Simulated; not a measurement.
Values are calculated unless marked as measured or tabulated.
Problem. Po39+, 45 electrons, occupied as [Kr] 4d9 (the NIST ground configuration). Level of theory: non-relativistic Kohn-Sham, PBE, spin-polarised, spherical densities, point nucleus; open shells are filled with parallel spins first (spin-orbit coupling, left out, can overturn this in heavy ions); relativity is left out, which matters for an element this heavy (a radial shooting solver on a logarithmic mesh with Libxc functionals). Some entries of the table are withheld. Estimate them.

orbital,occ.,eigenvalue (eV),<r^2> (bohr^2)
1s up,1,-84723.92,0.0004336
1s down,1,-84723.89,0.0004336
2s up,1,-15740.46,0.006711
2s down,1,-15739.11,0.006711
2p up,3,-15230.92,0.004942
2p down,3,-15229.88,0.004942
3s up,1,-5026.659,0.04031
3s down,1,-5025.980,0.04030
3p up,3,-4788.210,0.03692
3p down,3,-4787.535,0.03690
3d up,5,-4345.981,0.02817
3d down,5,-4344.983,0.02817
4s up,1,-2209.780,0.1618
4s down,1,-2207.323,0.1619
4p up,3,-2102.508,0.1602
4p down,3,-2100.025,0.1603
4d up,5,(1),(2)
4d down,4,(3),(4)

Solution. 
(1) 4d up eigenvalue (eV): -1908.888
(2) 4d up <r^2> (bohr^2): 0.1530
(3) 4d down eigenvalue (eV): -1906.331
(4) 4d down <r^2> (bohr^2): 0.1531

The run behind this took 0.13 s on one thread (processor not recorded).
